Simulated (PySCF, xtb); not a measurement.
C9H8N2S, SMILES n1cncc(c1)-c1c(ccs1)C.

GFN2-xTB (xtb 6.7.1) at its own geometry gives an orbital gap of 2.43 eV and a dipole moment of 3.46 D.

Geometry optimised at B3LYP-D3(BJ)/def2-SVP. The structure was generated by enumeration, and PubChem lists no compound with its InChIKey, so it may never have been made. Other conformers were not sampled.

What does M06-2X/def2-SVP run with PySCF give? (The exact figures need the calculation; the answer reports its results.)

gap 6.96 eV (levels -7.66 and -0.71 eV), dipole 3.05 D.
